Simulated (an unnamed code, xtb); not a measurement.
# BH7SiSn: which of two structures lies lower

Structure X: a singlet given by its coordinates. Structure Y: a singlet given by its coordinates. Both are isolated molecules in the gas phase, relaxed with PBE0-D3(BJ)/def2-SVP.

X (Å):

```xyz
10

B    -3.6471    0.2280    0.2582
Si    0.2652   -0.5844   -1.2232
Sn   -1.8948   -1.0841    0.1425
H    -3.9240    0.7674   -0.7852
H    -2.6253    0.7943    0.8243
H    -4.4723   -0.1076    1.0724
H    -1.2625   -1.8235    1.5854
H     0.8108   -1.8936   -1.7013
H     1.2991    0.0810   -0.3723
H    -0.0371    0.2754   -2.4060
```

Close contacts (Å): B1–Sn3 2.19, Si2–Sn3 2.60, B1–H4 1.21, B1–H5 1.30, B1–H6 1.21, Si2–H8 1.50, Si2–H9 1.50, Si2–H10 1.49, Sn3–H5 2.13, Sn3–H7 1.74.

Y (Å):

| atom | x (Å) | y (Å) | z (Å) |
| --- | --- | --- | --- |
| B | 0.3687 | -0.8906 | 0.8380 |
| Si | -0.6290 | 0.9063 | 0.8823 |
| Sn | 0.0321 | -0.2704 | -1.5173 |
| H | 1.2832 | -1.1418 | 0.0114 |
| H | 1.2097 | 1.0645 | -1.4248 |
| H | -1.8311 | 0.7089 | 1.7416 |
| H | -0.3714 | -1.8315 | 1.0208 |
| H | 0.1808 | 2.0754 | 1.3216 |
| H | -1.2587 | 1.3651 | -0.4650 |
| H | 1.0229 | -0.5379 | 1.8117 |

Close contacts (Å): B1–Si2 2.06, B1–Sn3 2.46, Si2–Sn3 2.75, B1–H4 1.26, B1–H7 1.21, B1–H10 1.22, Si2–H6 1.49, Si2–H8 1.49, Si2–H9 1.56, Sn3–H4 2.16, Sn3–H5 1.78, Sn3–H9 2.33.

**Question.** Which of the two would you expect CCSD(T)/def2-TZVP electronic energies to favour?

**Answer.** Structure Y; the calculation gives E(Y) − E(X) = −7.0 kcal/mol.

How the difference moves with the method:

```csv
level,geometry,E(Y) − E(X) (kcal/mol),departure from the last row (kcal/mol),"job, with rough time for the two"
PBE0-D3(BJ)/def2-SVP,PBE0-D3(BJ)/def2-SVP,−10.1,−3.1,"optimisation, 80 s"
HF/def2-TZVP,PBE0-D3(BJ)/def2-SVP,−0.2,+6.8,part of the CCSD(T) run
MP2/def2-TZVP,PBE0-D3(BJ)/def2-SVP,−8.3,−1.3,part of the CCSD(T) run
CCSD(T)/def2-TZVP,PBE0-D3(BJ)/def2-SVP,−7.0,,"single point, 31 s"
```

HF/def2-TZVP finds them nearly level. The largest departure from CCSD(T)/def2-TZVP is that of HF/def2-TZVP, 6.8 kcal/mol. Levels run at GFN2-xTB geometries aren't shown.

With harmonic frequencies from PBE0-D3(BJ)/def2-SVP (ideal gas, rigid rotor, one conformer each, 298.15 K, 1 atm): on the last row, ΔE + ΔZPE = −6.0, ΔH = −6.6, ΔG = −4.8 kcal/mol.

The correlated steps freeze 10 core orbitals; the filled d shell of Sn is correlated, in a basis made for valence electrons. Atoms past krypton carry core potentials in the def2 sets and no spin–orbit term is included. Codes used: unnamed code; the last row on 2 threads of Intel(R) Xeon(R) 6975P-C (Granite Rapids) on a shared host.
